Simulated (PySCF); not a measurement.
Isomers of C7H5O2PS, one GFN2-xTB conformer each. Single-point energies are computed at PBE0/pcSseg-1 (PySCF, gas phase, no added dispersion term), electronic only.

Question: Rank them by PBE0/pcSseg-1 energy, lowest first (kJ/mol).
A. `[CH:1]#[C:2][c:3]1[p:4][c:5]([C:6](=[O:7])[O:8][CH3:9])[cH:10][s:11]1` with P4–C5–C6–O7 180°, C5–C6–O8–C9 180°
B. `[CH:1]#[C:2][c:3]1[cH:4][p:5][c:6]([C:7](=[O:8])[O:9][CH3:10])[s:11]1` with P5–C6–C7–O8 180°, C6–C7–O9–C10 180°

Answer: A (0.0), B (6.8).

Neighbours about 10 kJ/mol apart or less (C#Cc1pc(C(=O)OC)cs1 and C#Cc1cpc(C(=O)OC)s1) can change places with a better method, another conformer or zero-point energy. GFN2-xTB itself gives, in the same order: 0.0, 1.3. Both levels put the same isomer lowest.

Q: Which frontier levels, dipoles and rotational constants go with these structures?

A: 
| SMILES | HOMO (eV, PBE0/pcSseg-1) | LUMO (eV) | dipole (D) | A, B, C (MHz) |
| --- | --- | --- | --- | --- |
| C#Cc1pc(C(=O)OC)cs1 | -6.91 | -2.21 | 0.78 | 2003, 504.9, 404.3 |
| C#Cc1cpc(C(=O)OC)s1 | -7.10 | -2.62 | 1.66 | 2309, 494.5, 408.3 |

Cost: of two timed runs behind this (PBE0/pcSseg-1 NMR shielding; inputs of 16 atoms), the shorter took 1.9 min of wall time and the longer 2.6 min, on one thread (processor not recorded).
